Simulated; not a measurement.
All-electron atom: Ga in [Ar] 3d10 4p1 4f2 (not the ground configuration). Calculated with a radial shooting solver on a logarithmic mesh with Libxc functionals: scalar-relativistic Kohn-Sham, r2SCAN, spin-polarised, spherical densities, finite nucleus; open shells are filled with parallel spins first; meta-GGA in the generalised Kohn-Sham scheme; Fermi nuclear charge, rms radius 3.9973 fm.

Unscreened Slater integrals over Kohn-Sham orbitals (cm^-1). They are taken over the spin-up orbitals. Empty in this configuration: 4s.

integral,value
"F0(4f,4f)",18504
"F2(4f,4f)",9868.1
"F4(4f,4f)",6462.6
"F6(4f,4f)",4736.9
"F0(4f,4p)",23683
"F2(4f,4p)",3162.7
"G2(4f,4p)",819.07
"G4(4f,4p)",531.07
"F0(4f,3d)",23748
"F2(4f,3d)",396.24
"F4(4f,3d)",39.622
"G1(4f,3d)",20.322
"G3(4f,3d)",11.313
"G5(4f,3d)",7.6699
"F0(4f,3p)",23748
"F2(4f,3p)",265.92
"G2(4f,3p)",2.9678
"G4(4f,3p)",1.8842
"F0(4f,4s)",23721
"G3(4f,4s)",306.98
"F0(4p,4p)",78426
"F2(4p,4p)",41563
"F0(4p,3d)",101090
"F2(4p,3d)",20844
"G1(4p,3d)",8346.8
"G3(4p,3d)",7038.7
"F0(4p,3p)",102280
"F2(4p,3p)",17448
"G0(4p,3p)",4214.4
"G2(4p,3p)",4798.8
"F0(4p,4s)",85240
"G1(4p,4s)",56175
"F0(3d,3d)",256610
"F2(3d,3d)",118530
"F4(3d,3d)",73710
"F0(3d,3p)",272430
"F2(3d,3p)",128570
"G1(3d,3p)",158330
"G3(3d,3p)",96323
"F0(3d,4s)",119760
"G2(3d,4s)",12740
"F0(3p,3p)",292320
"F2(3p,3p)",146110
"F0(3p,4s)",121660
"G1(3p,4s)",7338.9
"F0(4s,4s)",94686

Derived for the open shells (J is the average intra-shell exchange parameter used in DFT+U). 4p: J = F2/5 = 8313 cm^-1. 4f: F4/F2 = 0.655, F6/F2 = 0.480, J = (286 F2 + 195 F4 + 250 F6)/6435 = 818.4 cm^-1.

The calculation behind this took 0.28 s (wall time) on one thread (processor not recorded).
